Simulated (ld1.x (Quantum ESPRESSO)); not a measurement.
# Scattering properties, PAW potential for holmium (Ho)

- Element: holmium
- Generator: ld1.x (Quantum ESPRESSO) 7.5
- Type: PAW
- Functional: PW91
- Relativity: fully relativistic
- Frozen core: [Kr] 4d10
- Valence charge: 21
- Reference configuration: 4f11 5s2 5p6 5d0 6s2 6p0
- Partial waves: 5s (bound): rcut 2.25, rcutus 2.60 bohr; 6s (bound): rcut 2.25, rcutus 2.60 bohr; 5p (bound): rcut 2.20, rcutus 2.62 bohr; 6p (bound, empty): rcut 2.20, rcutus 2.62 bohr; 5d (bound, empty): rcut 2.85, rcutus 3.40 bohr; 5d channel at 0.25 Ry: rcut 2.85, rcutus 3.40 bohr; 4f (bound): rcut 1.00, rcutus 1.25 bohr; 4f channel at 0.1 Ry: rcut 1.00, rcutus 1.25 bohr
- Local potential: all-electron potential smoothed inside 1.00 bohr (lloc = -1)
- Core correction: Bessel-smoothed model core inside 0.65 bohr
- Augmentation charge: BESSEL, radius 1.05 bohr

Open shells are filled in proportion to 2j + 1 (rel_dist='average').

The phase is arctan(r·u′/u) with u = r·R(r), unwrapped; energies in Ry, scanned from -6 to 5 Ry. A pole is an energy at which the radial function vanishes at the test radius. The pseudo phase is shifted by a multiple of π to meet the all-electron one at the reference energy, and phase errors are pseudo minus all-electron; the curves can meet again beyond the range given. Levels narrower than the energy grid can be missing from the lists of poles.

```
channel  radius (bohr)  reference energy (Ry)  poles, all-electron  poles, pseudo  unbroken range about the reference energy with phases within 0.05 rad  phase error 1 Ry above the reference energy (rad)
      s           3.72                  -0.28          -3.69, 0.71    -3.69, 0.78                                                              below 1.6                                             +0.013
   p1/2           3.72                  -0.10          -2.15, 1.42    -2.15, 2.86                                                              below 0.0                                             +0.317
   p3/2           3.72                  -0.08          -1.77, 1.64    -1.77, 2.79                                                              below 0.1                                             +0.173
   d3/2           3.72                  -0.09           0.24, 3.18     0.24, 3.33                                                              below 4.3                                             +0.001
   d5/2           3.72                  -0.07           0.28, 3.25     0.28, 3.36                                                            -3.2 to 4.5                                             +0.001
   f5/2           3.72                  -0.28          -0.26, 2.21    -0.26, 2.21                                                              below 3.5                                             -0.000
   f7/2           3.72                  -0.20          -0.19, 2.23    -0.19, 2.23                                                        the whole range                                             +0.000
```

The ghost test of this file was not conclusive.

Phases in the d3/2 channel:

| E (Ry) | all-electron | pseudo |
| --- | --- | --- |
| -6.00 | 1.461 | 1.461 |
| -5.48 | 1.455 | 1.455 |
| -4.96 | 1.450 | 1.449 |
| -4.44 | 1.442 | 1.442 |
| -3.92 | 1.434 | 1.434 |
| -3.40 | 1.424 | 1.424 |
| -2.88 | 1.411 | 1.411 |
| -2.36 | 1.393 | 1.393 |
| -1.84 | 1.368 | 1.369 |
| -1.32 | 1.328 | 1.328 |
| -0.80 | 1.242 | 1.243 |
| -0.28 | 0.762 | 0.762 |
| 0.24 | -1.575 | -1.575 |
| 0.76 | -1.855 | -1.854 |
| 1.28 | -2.510 | -2.496 |
| 1.80 | -4.245 | -4.224 |
| 2.32 | -4.562 | -4.550 |
| 2.84 | -4.668 | -4.655 |
| 3.36 | -4.732 | -4.715 |
| 3.88 | -4.791 | -4.762 |
| 4.40 | -4.869 | -4.811 |
| 4.92 | -5.055 | -4.879 |

Run time: the calculation behind this took 4.6 s on one thread (processor not recorded).
